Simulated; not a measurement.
Reactions of C₆H₄Si, SMILES `C#C[SiH](C#C)C#C`.

Gas-phase electronic energies from the program, PBE0-D4/def2-TZVP geometries. CCSD(T)/CBS adds triple-zeta CCSD(T) − MP2 to the extrapolated MP2 energy (def2 sets, frozen cores). This one scheme is used for every species. DFT in def2-TZVPP. Each species was taken in one conformer, which may not be the lowest.

| reaction | CCSD(T)/CBS(def2) (kcal/mol) |
| --- | --- |
| `C#C[SiH](C#C)C#C` + `CC(O)O` → `C#COC(C)O` + `C#C[SiH2]C#C` | 31.6 |
| `C#C[SiH](C#C)C#C` + `CBF` → `C#CB(C)F` + `C#C[SiH2]C#C` | -2.8 |
| `C#C[SiH](C#C)C#C` + `CN[SiH2]F` → `C#CN(C)[SiH2]F` + `C#C[SiH2]C#C` | 20.9 |
| `C#C[SiH](C#C)C#C` + `CCO` → `C#COCC` + `C#C[SiH2]C#C` | ? |

Q: Fill in the missing values. (Best estimate.)

A: the program gave: `C#C[SiH](C#C)C#C` + `CCO` → `C#COCC` + `C#C[SiH2]C#C`: +28.5 kcal/mol.

Largest T1 diagnostic: 0.014, for `C#C[SiH](C#C)C#C`.

Wall times of runs on species here: PBE0-D4/def2-TZVP vibrational analysis (8 runs), 48 s to 6.3 min each. They ran on 2 to 4 threads of various AMD EPYC and Arm Neoverse processors (where recorded). Some shared hosts; development build.
